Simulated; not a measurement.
Reaction (ligand exchange at the Si–C bond): `FC[SiH2][ZnH]` + HCl → `Cl[SiH2][ZnH]` + fluoromethane

Calculated with an electronic-structure code (gas phase, PBE0-D4/def2-TZVP geometries, no zero-point term in ΔE). CCSD(T)/CBS is the MP2 limit (def2-TZVPP, def2-QZVPP) plus CCSD(T) − MP2 in def2-TZVPP, frozen cores. This one scheme is used for every species. DFT in def2-TZVPP. Scalar relativity is left out up to krypton. Each species was taken in one conformer, which may not be the lowest.

```
         level  ΔE (eV)
          PBE0    -1.15
       r2SCAN0    -1.19
  MP2/def2-SVP    -1.11
CCSD/CBS(def2)    -1.17
```

Task: What does CCSD(T)/CBS give? (Best estimate.)

Result: Computed: -1.15 eV. The listed levels differ from it by 0.00, -0.04, 0.04, -0.02 eV.

Task: What do rigid-rotor, harmonic-oscillator terms from PBE0-D4/def2-TZVP frequencies (298.15 K, 1 bar) make of the CCSD(T)/CBS value? (Estimate.)

Result: The calculation gave: ΔZPE = +0.12 eV, ΔH = -1.06 eV, ΔS = 7 J/(mol·K), ΔG = -1.08 eV. Modes under 50 cm⁻¹ make the entropy rough.

Largest T1 diagnostic among the species: 0.014.

In def2-TZVPP, CCSD(T) changes the Hartree–Fock value by +0.21 eV (the triples alone add +0.02 eV) and MP2 changes it by +0.15 eV. Leaving LDA and LC-ωPBE aside and taking each functional with its dispersion term where it has one, the values, not all of them listed here, spread over 0.14 eV, from BHLYP-D4 to revPBE-D4. LDA lies +0.08 eV from PBE without D4.

CCSD(T)/CBS has its own doubt, a few kJ/mol, so smaller differences from it don't rank the levels.

Wall times of runs on species here (2 to 9 atoms): CCSD(T)/def2-SVP single point (2 runs), 0.1 to 0.25 s each on 2 threads; PBE-D4/def2-TZVPP single point (4 runs), 0.25 to 2.1 s each on 2 to 4 threads; LC-wPBE/def2-TZVPP single point (2 runs), 2.1 to 2.2 s each on 2 to 4 threads; PBE0-D4/def2-TZVP vibrational analysis (4 runs), 1.5 to 88 s each on 2 to 4 threads. They ran on AMD EPYC 7B13 or Arm Neoverse V2 (where recorded). Some hosts were shared, and the program was a development build.
